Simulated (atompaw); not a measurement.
u(r) = r·R(r): atom against pseudo-atom (astatine (At))

Columns: radius, all-electron u(r) and pseudo u(r) of the 6p shell (level -6.67 eV) of astatine in the configuration [Kr] 4d10 4f14 5s2 5p6 5d10 6s2 6p5; PBE, scalar-relativistic, PAW (atompaw) scheme, atompaw 4.2.0.5.

| r (bohr) | all-electron | pseudo |
| --- | --- | --- |
| 0.067 | -0.0044 | -0.0018 |
| 0.135 | -0.1411 | -0.0072 |
| 0.202 | 0.0422 | -0.0152 |
| 0.269 | 0.1959 | -0.0249 |
| 0.337 | 0.1963 | -0.0353 |
| 0.404 | 0.0875 | -0.0448 |
| 0.471 | -0.0574 | -0.0522 |
| 0.538 | -0.1882 | -0.0563 |
| 0.606 | -0.2813 | -0.0560 |
| 0.673 | -0.3271 | -0.0502 |
| 0.740 | -0.3306 | -0.0381 |
| 0.808 | -0.2987 | -0.0186 |
| 0.875 | -0.2414 | 0.0082 |
| 0.942 | -0.1670 | 0.0425 |
| 1.010 | -0.0814 | 0.0845 |
| 1.077 | 0.0071 | 0.1315 |
| 1.144 | 0.0954 | 0.1828 |
| 1.212 | 0.1816 | 0.2372 |
| 1.279 | 0.2614 | 0.2923 |
| 1.346 | 0.3345 | 0.3481 |
| 1.413 | 0.4005 | 0.4042 |
| 1.481 | 0.4597 | 0.4600 |
| 1.548 | 0.5106 | 0.5106 |
| 1.615 | 0.5544 | 0.5544 |
| 1.683 | 0.5918 | 0.5918 |
| 1.750 | 0.6223 | 0.6223 |

(1) How many radial nodes do the two functions have?

(2) At about which radius was the pseudo-wave matched?

(3) Is the pseudo-wave norm-conserving?

Results:

(1) The all-electron 6p function has n − l − 1 = 4 (the table is too coarse to show those close to the nucleus); the pseudo-wave has 1, since 1 lower shell of the same l stays in the valence.

(2) 1.54 bohr, where the columns begin to agree (steps of 0.07 bohr).

(3) No, it belongs to a PAW set: the norm inside the radius is not constrained, and the difference is carried by the augmentation charge.

The atompaw run behind this took 9.6 s of wall time on one thread (processor not recorded).
